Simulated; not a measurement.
Task: Valence configurations of neutral dubnium (all share [Rn]). Method: scalar-relativistic Kohn-Sham, PBE, spin-polarised, spherical densities, finite nucleus; open shells are filled with parallel spins first (spin-orbit coupling, left out, can overturn this in heavy ions); Fermi nuclear charge, rms radius 5.96 fm (estimated from 0.836 A^(1/3) + 0.57 fm); computed with a radial shooting solver on a logarithmic mesh with Libxc functionals. Order these by energy: 5f14 6d3 7s1.5 7p0.5; 5f14 6d3.5 7s1.5; 5f14 6d2 7s2 7p1; 5f14 6d1 7s1 7p3; 5f13.5 6d3 7s2 7p0.5; 5f13 6d4 7s2; 5f14 6d3 7s2; 5f14 6d2.5 7s2 7p0.5; 5f14 6d5; 5f14 6d1 7s2 7p2.

Result: From the lowest, in eV above it: 5f14 6d3 7s2 0.000; 5f14 6d3.5 7s1.5 0.903; 5f14 6d2.5 7s2 7p0.5 1.153; 5f14 6d3 7s1.5 7p0.5 1.962; 5f14 6d2 7s2 7p1 2.576; 5f14 6d5 5.301; 5f14 6d1 7s2 7p2 6.229; 5f14 6d1 7s1 7p3 11.374; 5f13.5 6d3 7s2 7p0.5 11.741; 5f13 6d4 7s2 21.540. NIST lists [Rn] 5f14 6d3 7s2 as the ground configuration; this level of theory agrees among the configurations tried. The energies are those of spherical high-spin densities, not of single terms.

Run times: 10 timed runs behind this took 0.27 to 0.34 s of wall time each (median 0.29 s), on one thread (processor not recorded).
